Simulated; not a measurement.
All-electron atom: Cr1.5+ in [Ar] 3d(up 2.5, down 2) (fractional occupations, a model configuration).

All-electron calculation, non-relativistic Kohn-Sham, PBEsol, spin-polarised, spherical densities, point nucleus. Program: a radial shooting solver on a logarithmic mesh with Libxc functionals.

Energy parts (eV):
total: -28367.596
kinetic: 28341.034
electron-nucleus: -67144.198
Hartree: 11711.865
exchange-correlation: -1276.298

Orbitals (lengths in bohr, moments of r in powers of bohr; <r^-3> diverges for s and p1/2; r(max) is where P^2 peaks; r(90%) holds 90 % of the orbital's charge):
orbital  occ.  eigenvalue (eV)  <r^-3>  <1/r>  r(90%)   r(max)
1s up       1        -5841.087       -  23.50   0.114  0.04227
1s down     1        -5841.089       -  23.50   0.114  0.04227
2s up       1        -670.5749       -  4.974   0.459   0.2463
2s down     1        -670.3819       -  4.975   0.459   0.2463
2p up       3        -572.0969   350.4  4.921   0.428   0.1988
2p down     3        -571.9515   350.6  4.922   0.428   0.1988
3s up       1         -86.0611       -  1.548    1.37   0.7840
3s down     1         -85.5832       -  1.547    1.37   0.7841
3p up       3         -58.7310   41.60  1.421    1.49   0.8006
3p down     3         -58.2583   41.54  1.420    1.49   0.8007
3d up     2.5         -16.1677   3.226  1.048    2.26   0.8278
3d down     2         -15.7316   3.202  1.043    2.28   0.8291

The highest occupied level is 3d down at -15.732 eV. The spin density at the nucleus is -0.1024 e/bohr^3 (1s -0.0020, 2s -0.1589, 3s 0.0585), a Fermi contact field of -5.37 T. Virial ratio -V/T = 2.00094. The density falls to 0.001 e/bohr^3 at r = 3.34 bohr. The electron density at the nucleus is 9302 e/bohr^3.

Run time: the run behind this needed 0.16 s of wall time on one thread (processor not recorded).
